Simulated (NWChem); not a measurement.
|  | SMILES | formula | geometry optimised at |
|---|---|---|---|
| A | [In]([F])([F])[SeH] | InHSeF2 | PBE0/def2-SVP |
| B | [F][Ga]([F])[SeH] | GaHSeF2 | PBE0/def2-SVP |
| C | [F][Al]([F])[SeH] | AlHSeF2 | PBE0/def2-SVP |
| D | FB(F)[SeH] | BHSeF2 | PBE0/def2-SVP |

Q: Rank by static isotropic polarisability, lowest first, as NWChem gives it at PBE/def2-SVPD; def2 core potentials past Kr. Flexible species stand in one conformer each, which need not be the lowest.

A: D (44.3 bohr³), C (53.5 bohr³), B (56.7 bohr³), A (65.8 bohr³)
